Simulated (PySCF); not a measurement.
## Computed structure and properties of [Ra(H2CO)]2+

System: [Ra(H2CO)]2+ (singlet); start: template (C2v). Method: PySCF 2.14.0, RKS PBE0, Ra CRENBL with ECP78, O def2-SVP, C def2-SVP, H def2-SVP; non-relativistic Hamiltonian with scalar-relativistic core potentials where named; density fitting; no spin-orbit coupling.

Input of the relaxation:

```python
mol = gto.M(atom='''
Ra     0.00000     0.00000    -0.40306
O      0.00000     0.00000     2.42694
C      0.00000     0.00000     3.64694
H      0.94000    -0.00000     4.22694
H     -0.94000     0.00000     4.22694''',
    basis={'Ra': 'CRENBL', 'O': 'def2-SVP', 'C': 'def2-SVP', 'H': 'def2-SVP'},
    ecp={'Ra': 'CRENBL'},
    charge=2, spin=0)
mf = dft.RKS(mol, xc='PBE0')
mf.grids.atom_grid = (50, 194)
mf = mf.density_fit()  # fitting sets: Ra AutoAux, O def2-universal-JKFIT, C def2-universal-JKFIT, H def2-universal-JKFIT
mf.conv_tol = 1e-08; mf.max_cycle = 55
mf.kernel(dm0)  # dm0: converged density of the start geometry
# quasi-Newton relaxation in Cartesian coordinates to a largest gradient under 0.00045 Eh/bohr, steps kept in the point group
```

Run from Python with OMP_NUM_THREADS=2; the lines above give its settings. Where DIIS fails, smearing, a level shift and second-order steps follow.
It took 12 s on 2 threads of Intel(R) Xeon(R) Platinum 8488C (Sapphire Rapids), on a shared host, from the converged density of the start.

Course of the relaxation:

```
step  energy above end (eV)  largest force component within the symmetry (eV/Å)
   0                 0.1129                                               0.800
   1                 0.0750                                               0.707
   2                 0.0117                                               0.328
   3                 0.0017                                               0.126
   4                 0.0001                                               0.025
   5                 0.0000                                               0.009
```

Relaxed geometry (C2v):

```xyz
5

Ra    0.0000    0.0000   -0.2144
O     0.0000    0.0000    2.3820
C     0.0000    0.0000    3.6065
H     0.9517    0.0000    4.1753
H    -0.9517    0.0000    4.1753
```

```json
{"contact": "Ra1–O2 (H2CO)", "Å": "2.596"}
```

On the finer grid (75, 302):

| Property | Result |
| --- | --- |
| HOMO | -17.06 eV |
| LUMO | -10.35 eV |
| Dipole about the centre of mass | 2.76 D |
| Set of Mulliken populations of Ra1 outside the core potential | s 2.02, p 6.03, d 0.11 |
| D3(BJ) dispersion energy (not in the energies) | -0.081 eV |

| atom | Mulliken (e) | Löwdin (e) | spin (e) |
| --- | --- | --- | --- |
| Ra1 | 1.83 | 1.74 | 0.00 |
| O2 | -0.42 | -0.20 | 0.00 |
| C3 | 0.26 | 0.33 | 0.00 |
| H4 | 0.16 | 0.07 | 0.00 |
| H5 | 0.16 | 0.07 | 0.00 |

On the grid (50, 194), as all that follows. Harmonic modes: a minimum; lowest 153 cm⁻¹ (negative: unstable), highest 3165 cm⁻¹, zero-point energy 0.779 eV.

Taking off one H2CO (charge 0, singlet; the rest: singlet) in vacuum, both parts rigid, costs 2.08 eV; the small basis without counterpoise inflates it. Parting with an electron moved from the ligand to the metal can be far cheaper, even downhill.

Rigid scan of H2CO along the line from its metal:

(distance to O2 (Å), energy (eV)): (2.30, 0.398), (2.40, 0.154), (2.50, 0.033), (2.60, 0.000), (2.70, 0.025), (2.80, 0.086), (3.00, 0.263)

One start shape was tried, so this needn't be the lowest isomer.
